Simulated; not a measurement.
All-electron atom: Cf34+ in [Kr] 4d10 4f14 5s2 5p2. Method: scalar-relativistic Kohn-Sham, exchange-only LDA, spin-polarised, spherical densities, point nucleus; open shells are filled with parallel spins first (spin-orbit coupling, left out, can overturn this in heavy ions); computed with a radial shooting solver on a logarithmic mesh with Libxc functionals.

Normalised radial functions P(r) = r R(r), r in bohr:

```
   r/bohr * 4d up, o 4f up, + 4f down (the largest magnitude, 1.98, reaches the edge; | marks zero, & curves that meet)
0.0006681                             &
0.0008699                             &
 0.001124                             &
 0.001463                             &
 0.001905                             &
 0.002481                             &
 0.003205                             &
 0.004173                             &
 0.005434                             &
 0.007075                             &
  0.00914                             &
   0.0119                             &*
   0.0155                             &*
  0.02018                             & *
  0.02607                             &   *
  0.03394                             |&     *
   0.0442                             |&        *
  0.05755                             | &           *
  0.07434                             |    &           *
   0.0968                             |        &      *
    0.126                             |       *     &
   0.1641                        *    |                   &
   0.2137          *                  |                        &
   0.2761  *                          |                         &
   0.3595    *                        |                     &
   0.4681              *              |             &
   0.6095                       *     |      &
   0.7873                           * | &
    1.025                             &
    1.335                             &
    1.738                             &
```

4d up: eigenvalue -1928.6 eV, 1 radial node at r = 0.151 bohr, <r> = 0.319 bohr, 90 % of the charge inside 0.469 bohr. 4f up: eigenvalue -1520.1 eV, 0 radial nodes, <r> = 0.305 bohr, 90 % of the charge inside 0.465 bohr. 4f down: eigenvalue -1518.8 eV, 0 radial nodes, <r> = 0.305 bohr, 90 % of the charge inside 0.464 bohr.

The calculation behind this took 0.29 s (wall time) on one thread (processor not recorded).
